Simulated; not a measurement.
Reaction (ligand exchange at a Zn–O bond): `O[SiH2][O][ZnH]` + `OCF` → `FC[O][ZnH]` + `O[SiH2]O`

Program: an electronic-structure code. Geometries: PBE0-D4/def2-TZVP. ΔE: electronic, gas phase. CCSD(T)/CBS is the MP2 limit (def2-TZVPP, def2-QZVPP) plus CCSD(T) − MP2 in def2-TZVPP, frozen cores. DFT in def2-TZVPP. B3LYP here is the variant with VWN-RPA as its local correlation; programs differ in this. Scalar relativity is left out up to krypton. Each species was taken in one conformer, which may not be the lowest.

Is it downhill or uphill in electronic energy at CCSD(T)/CBS, and by how much? (Estimate.)

The program gave: Uphill: ΔE = +13.0 kJ/mol.

What do these levels give: PBE-D4, ωB97M-V, B2PLYP, B3LYP, HF/def2-TZVPP, MP2/def2-QZVPP? (Best estimate.)

The program gave: PBE-D4 9.0, ωB97M-V 9.8, B2PLYP 11.1, B3LYP 9.9, HF/def2-TZVPP 15.3, MP2/def2-QZVPP 14.2 kJ/mol.

Largest T1 diagnostic among the species: 0.016.

From PBE to PBE0 (25 % exact exchange), in def2-TZVPP and without D4, ΔE moves by +3.1 kJ/mol.

Wall times of runs on species here: PBE0-D4/def2-TZVP vibrational analysis (3 runs), 24 to 45 s each. They ran on 2 to 4 threads of Arm Neoverse V1 or Intel Xeon 6975P-C (where recorded). Some shared hosts; development build.
